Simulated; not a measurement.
## Loss of H2: C2H9GeN → C2H7GeN + H2

Species: C2H9GeN `CC[NH][GeH3]`, singlet; C2H7GeN `C=C[NH][GeH3]`, singlet; H2 (hydrogen), singlet. This is a balance of energies; it says nothing on the path, which may need atoms to shift.

Shapes, held fixed at every level: PBE0-D4/def2-TZVP. Flexible molecules stand in one conformer, not always the lowest. Programs: an electronic-structure code. The zero-point and thermal change to 298 K, harmonic and unscaled (PBE0-D4/def2-TZVP), is -27.8 kJ/mol.

```tsv
level	kind	ΔH(298 K) (kJ/mol)	less CCSD(T)/def2-TZVPP
HF/def2-SVP	Hartree–Fock	+111.7	+7.5
HF/def2-TZVPP	Hartree–Fock	+100.1	-4.1
PBE-D4/def2-TZVPP	GGA	+97.6	-6.6
B3LYP-D4/def2-TZVPP	global hybrid	+91.9	-12.3
BHLYP-D4/def2-TZVPP	global hybrid	+107.8	+3.6
PBE0-D4/def2-TZVPP	global hybrid	+112.6	+8.4
MP2/def2-TZVPP	perturbation theory	+106.3	+2.1
CCSD(T)/def2-TZVPP	coupled cluster or CI	+104.2	0.0
```

The highest level, CCSD(T)/def2-TZVPP, gives ΔH(298 K) = +104.2 kJ/mol; the levels span +91.9 to +112.6. The column of differences is taken from that level and isn't an error. No measured value is set beside it here. Relativity is left out for Ge. Outer-core shells of Ge are correlated, in sets that cover them unevenly.

Cost: 21 timed runs behind this (inputs of 2 to 13 atoms) took 0.05 s to 2.4 min of wall time each (median 3.2 s), on 2 to 4 threads of AMD EPYC 7R13 or Arm Neoverse V1 (where recorded), plus one NVIDIA H100 GPU for 3 of the runs. Some hosts and some GPUs were shared with other jobs. The program was a development build.
